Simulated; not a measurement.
Total energies of MgMeEt (C3H8Mg) from the program at r2SCAN-D4/def2-TZVP, gas phase (1 Eh = 27.2114 eV = 2625.5 kJ/mol). The reference geometry is relaxed at PBE-D4/def2-SVP.

Cartesian coordinates in Å:
```
Mg -0.155 -0.239 -0.849
C 0.636 -0.599 -2.773
H 1.392 -1.414 -2.769
H 1.135 0.301 -3.195
H -0.153 -0.897 -3.498
C -0.927 0.127 1.100
C 0.100 0.565 2.162
H -1.454 -0.794 1.443
H -1.732 0.894 1.016
H -0.356 0.742 3.163
H 0.898 -0.195 2.315
H 0.617 1.509 1.885
```

| state | geometry | energy (Eh) |
| --- | --- | --- |
| charge 0 singlet | reference | -319.12187 |
| charge 1 doublet | reference | -318.83378 |
| free Mg atom (singlet) | – | -200.03322 |
| free C atom (triplet) | – | -37.83292 |
| free H atom (doublet) | – | -0.49993 |

Q: Work out the vertical ionisation energy to the doublet.

A: E(charge 1 doublet) − E(charge 0 singlet) = -318.83378 − (-319.12187) = 0.28809 Eh = 7.84 eV. For comparison, −ε of the highest occupied level is 5.18 eV at this level, 2.66 eV less.

Q: What is the binding energy per atom against free atoms?

A: Atoms: 1 × (-200.03322) + 3 × (-37.83292) + 8 × (-0.49993) = -317.53142 Eh. Binding: -317.53142 − (-319.12187) = 1.59045 Eh = 43.28 eV, or 3.61 eV for each of 12 atoms (no zero-point energy, no counterpoise term).

Of two timed runs behind this (r2SCAN-D4/def2-TZVP single point; inputs of 12 atoms), the shorter took 4.1 s of wall time and the longer 7.5 s, on 4 threads of Intel Xeon at 2.5 GHz. Launch command: `dft run in.yaml --threads 4 --pin off --events-out ev --progress --plain --max-ram 3916MiB`. The hosts were shared, and the program was a development build.
